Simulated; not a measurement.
Reactions of C2H7AlO2, SMILES `CO[CH2][AlH][OH]`.

Calculated with an electronic-structure code (gas phase, PBE0-D4/def2-TZVP geometries, no zero-point term in ΔE). CBS: MP2 limit from def2 TZ/QZ plus the TZ coupled-cluster correction, frozen cores. This one scheme is used for every species. DFT in def2-TZVPP. def2 core potentials past Kr. For I, Se outer-core shells are correlated without core-valence functions, which leaves a few kJ/mol of doubt a bond. Scalar relativity is left out up to krypton. Each species was taken in one conformer, which may not be the lowest. Close contacts that the SMILES don't draw, and that count in the energies: Se···Al 2.72 Å in `[OH][AlH][CH2][SeH]`; F···Al 2.04 Å in `[OH][AlH][S]BF`.

```csv
reaction,MP2/CBS(def2) (eV),PBE0-D4 (eV),HF/CBS(def2) (eV),CCSD/CBS(def2) (eV),CCSD(T)/CBS(def2) (eV)
`CO[CH2][AlH][OH]` + `CC(=O)O` → `COCOC(C)=O` + `[OH][AlH2]`,0.33,0.32,0.12,0.29,0.29
`CO[CH2][AlH][OH]` + `OC[SeH]` → `[OH][AlH][CH2][SeH]` + `COCO`,-0.86,-0.79,-0.82,-0.82,-0.83
`CO[CH2][AlH][OH]` + `CC(C)F` → `C[CH](C)[AlH][OH]` + `COCF`,-0.19,-0.16,-0.17,-0.15,-0.15
`CO[CH2][AlH][OH]` + `N=C=N` → `COCN=C=N` + `[OH][AlH2]`,0.22,0.24,0.08,0.23,0.23
`CO[CH2][AlH][OH]` + H₂ → `[CH3][AlH][OH]` + CH₃OH,-1.34,-1.30,-1.51,-1.38,-1.32
`CO[CH2][AlH][OH]` + `[AlH2][I]` → `[OH][AlH][AlH2]` + `COCI`,1.80,1.61,1.80,1.72,1.68
`CO[CH2][AlH][OH]` + `C[SeH]` → `C[Se][AlH][OH]` + `COC`,-1.55,-1.47,-1.59,-1.50,-1.49
`CO[CH2][AlH][OH]` + `FBS` → `[OH][AlH][S]BF` + `COC`,-1.67,-1.52,-1.55,-1.58,-1.59
`CO[CH2][AlH][OH]` + H₂S → `[OH][AlH][SH]` + `COC`,-1.50,-1.44,-1.61,-1.47,-1.45
`CO[CH2][AlH][OH]` + `O[SiH3]` → `[OH][AlH][CH2]O[SiH3]` + CH₃OH,0.10,0.07,0.17,0.10,0.09
```

Largest T1 diagnostic: 0.017, for `N=C=N`.

Wall-clock times of runs on species here (2 to 15 atoms): PBE0-D4/def2-TZVPP single point (27 runs), 0.05 to 4.8 s each on 2 to 4 threads, plus one NVIDIA H100 GPU for one of the runs; PBE0-D4/def2-TZVP vibrational analysis (22 runs), 0.15 s to 3.1 min each on 2 to 4 threads. They ran on various AMD EPYC, Arm Neoverse and Intel Xeon processors (where recorded). Some hosts and some GPUs were shared, so the times are rough. The program was a development build.
